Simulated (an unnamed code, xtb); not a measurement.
One start relaxed at several levels (xtb for GFN2-xTB, else the unnamed code in def2-TZVP with def2 ECPs; correlated levels with the program's default frozen cores; the unnamed code runs restricted): [YF2]+, start shape: linear.

```xyz
3

Y      0.0000     0.0000     0.0000
F      0.8041     1.7046     1.7942
F     -0.8041    -1.7046    -1.7942
```
Charge +1, spin multiplicity 1.

CCSD(T) started from a stationary point reached with PBE0-D3(BJ)/def2-TZVP with def2 ECPs. The start has about D∞h symmetry, which a relaxation tends to keep; saddle points are then followed down their imaginary modes, and whether a run stops on one can hang on numerical noise. Bonds are judged by distance (1.2 times the sum of covalent radii, 1.32 for bridging hydrogen, 1.5 where pieces are held stiffly; atoms across a flat four-ring of two O, N, S or halogen bridges, and doubly bridged s-block atoms, are not joined).

```json
[
 {"level": "GFN2-xTB", "first stationary point": "saddle of order 2, 103i, 103i cm⁻¹", "lowering from it (kcal/mol)": "17.1", "final structure": "same bonds, bent, 88°", "point group": "C2v", "F–Y bonds (Å)": "2.167", "lowest mode (cm⁻¹)": "124", "rough cost (core-s, shared machine)": "-"},
 {"level": "PBE0-D3(BJ)", "first stationary point": "saddle of order 2, 154i, 154i cm⁻¹", "lowering from it (kcal/mol)": "14.0", "final structure": "same bonds, bent, 112°", "point group": "C2v", "F–Y bonds (Å)": "1.907", "lowest mode (cm⁻¹)": "150", "rough cost (core-s, shared machine)": "80"},
 {"level": "CCSD(T)", "first stationary point": "saddle of order 2, 133i, 133i cm⁻¹", "lowering from it (kcal/mol)": "10.3", "final structure": "___", "point group": "C2v", "F–Y bonds (Å)": "___", "lowest mode (cm⁻¹)": "___", "rough cost (core-s, shared machine)": "3000 (from a pre-relaxed start)"}
]
```

**Question.** Estimate the withheld CCSD(T) entries.

**Answer.** 
- CCSD(T), final structure: same bonds, bent, 114°
- CCSD(T), F–Y bonds (Å): 1.928
- CCSD(T), lowest mode (cm⁻¹): 140

CCSD(T): Frozen orbitals beyond the core potentials: 2.
